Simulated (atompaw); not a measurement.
Building the PAW (atompaw) potential for curium (PBE, scalar-relativistic).

```json
{"Element": "curium (Cm)", "Generator": "atompaw 4.2.0.5", "Type": "PAW", "Functional": "PBE", "Relativity": "scalar-relativistic", "Frozen core": "[Xe] 4f14 5d10 5f7", "Valence charge": "11", "Reference configuration": "6s2 6p6 6d1 7s1 7p0 (charge +1)", "Partial waves": "6s (bound); 7s (bound); 6p (bound); 7p (bound, empty); 6d (bound); 6d channel at 4.35 Ry", "Local potential": "troulliermartins scheme with l = 3 at 0.5 Ry, radius 2.50 bohr", "Core correction": "smooth core density matched at 2.25 bohr", "Augmentation charge": "sinc compensation charge, radius 2.20 bohr; PAW radius 3.00 bohr; waves and projectors: bloechl"}
```

All-electron outer shells of the reference configuration (PBE, scalar-relativistic, ld1.x):

```tsv
shell	level (eV)	outermost node (bohr)	outermost maximum (bohr)
6s	-62.49	0.72	1.23
6p	-32.38	0.82	1.49
5f	-13.21	0.40	0.91
7s	-9.89	1.60	3.11
6d	-7.83	0.98	2.19
7p	-5.48	2.03	4.26
```

Task: Does this generation succeed?

Result: No. atompaw 4.2.0.5 stopped with "atompaw: terminating projector 1000": the iteration for the Blöchl projector did not settle.

The atompaw run behind this lasted 11 s of wall time on one thread (processor not recorded).
